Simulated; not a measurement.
Consider the formal exchange of groups at the Sn–B bond: `C[B](C)[SnH3]` + `CCC` → `C[CH](C)[SnH3]` + `CBC`.

Isolated molecules relaxed with PBE0-D4/def2-TZVP; ΔE leaves out vibrations. CCSD(T)/CBS adds triple-zeta CCSD(T) − MP2 to the extrapolated MP2 energy (def2 sets, frozen cores). Functionals use def2-TZVPP. B3LYP here is the variant with VWN-RPA as its local correlation; programs differ in this. Elements past krypton have def2 core potentials. For Sn outer-core shells are correlated without core-valence functions, which leaves a few kJ/mol of doubt a bond.

`C[B](C)[SnH3]`:

```xyz
13

C     1.184    0.385   -1.177
B     0.119   -0.186   -0.195
C    -0.307   -1.682   -0.236
Sn   -0.827    1.207    1.330
H     0.596    0.807   -2.009
H     1.835   -0.376   -1.617
H     1.786    1.212   -0.795
H    -0.060   -2.194   -1.171
H     0.295   -2.165    0.552
H    -1.346   -1.881    0.035
H    -1.998    0.444    2.323
H     0.339    1.895    2.383
H    -1.615    2.532    0.579
```

`CCC`:

Z-matrix (Å, degrees):
```
C
C 1 1.519
H 1 1.094 2 111.1
H 1 1.094 2 111.1 3 119.5
H 1 1.093 2 111.7 3 -120.3
C 2 1.519 1 112.7 3 -59.7
H 2 1.095 1 109.5 3 178.2
H 2 1.095 1 109.5 3 62.4
H 6 1.094 2 111.0 1 59.7
H 6 1.093 2 111.7 1 -180.0
H 6 1.094 2 111.1 1 -59.7
```

`C[CH](C)[SnH3]`:

```xyz
14

C     0.907    0.268   -1.251
C    -0.304    0.258   -0.330
C    -1.086   -1.043   -0.437
Sn    0.286    0.631    1.717
H     1.449    1.216   -1.213
H     0.603    0.103   -2.292
H     1.612   -0.529   -0.994
H    -0.961    1.092   -0.596
H    -1.407   -1.218   -1.471
H    -0.477   -1.902   -0.141
H    -1.982   -1.041    0.188
H     1.318   -0.632    2.238
H    -1.085    0.680    2.741
H     1.127    2.116    1.841
```

`CBC`:

Cartesian coordinates in Å:
```
C -0.897 -0.573 -0.881
B 0.271 0.328 -0.381
C 0.740 0.380 1.104
H -0.416 -1.434 -1.372
H -1.508 -0.107 -1.659
H -1.541 -0.975 -0.095
H 0.842 1.020 -1.184
H 1.820 0.498 1.221
H 0.385 -0.442 1.730
H 0.304 1.305 1.516
```

| level | ΔE (kJ/mol) | difference from CCSD(T)/CBS |
| --- | --- | --- |
| PBE-D4 | 29.7 | 6.8 |
| r2SCAN-D4 | 27.7 | 4.8 |
| PBE0-D4 | 29.6 | 6.7 |
| B3LYP-D4 | 25.3 | 2.4 |
| ωB97X-V | 23.9 | 1.0 |
| ωB97M-V | 23.5 | 0.6 |
| B2PLYP | 24.3 | 1.4 |
| PBE | 31.4 | 8.5 |
| r2SCAN | 28.0 | 5.1 |
| PBE0 | 31.0 | 8.1 |
| B3LYP | 28.1 | 5.2 |
| HF/def2-TZVPP | 25.9 | 3.0 |
| MP2/def2-TZVPP | 18.4 | -4.5 |
| SCS-MP2/def2-TZVPP | 18.5 | -4.4 |
| CCSD/def2-TZVPP | 23.5 | 0.6 |
| CCSD(T)/def2-TZVPP | 22.4 | -0.5 |
| HF/def2-QZVPP | 25.4 | 2.5 |
| MP2/def2-QZVPP | 18.5 | -4.4 |
| SCS-MP2/def2-QZVPP | 18.8 | -4.1 |
| HF/CBS(def2) | 25.3 | 2.4 |
| MP2/CBS(def2) | 18.9 | -4.0 |
| CCSD/CBS(def2) | 24.0 | 1.1 |
| CCSD(T)/CBS | 22.9 | 0 |

Largest T1 diagnostic among the species: 0.012.

In def2-TZVPP, CCSD(T) changes the Hartree–Fock value by −3.5 kJ/mol (the triples alone add −1.1 kJ/mol) and MP2 changes it by −7.5 kJ/mol.

CCSD(T)/CBS has its own doubt, a few kJ/mol and more with outer-core shells, so smaller differences from it don't rank the levels.

Wall-clock times of runs on species here (10 to 14 atoms): PBE-D4/def2-TZVPP single point (4 runs), 2.3 to 2.6 s each; B3LYP-D4/def2-TZVPP single point (4 runs), 3.8 to 5 s each; wB97X-V/def2-TZVPP single point (4 runs), 7.5 to 8 s each; wB97M-V/def2-TZVPP single point (4 runs), 11 to 12 s each; PBE0-D4/def2-TZVP relaxation (4 runs), 12 to 46 s each; CCSD(T)/def2-TZVPP single point (4 runs), 39 s to 4.6 min each. They ran on 2 to 4 threads of Arm Neoverse V2 (where recorded). Some hosts were shared with other jobs. The program was a development build.
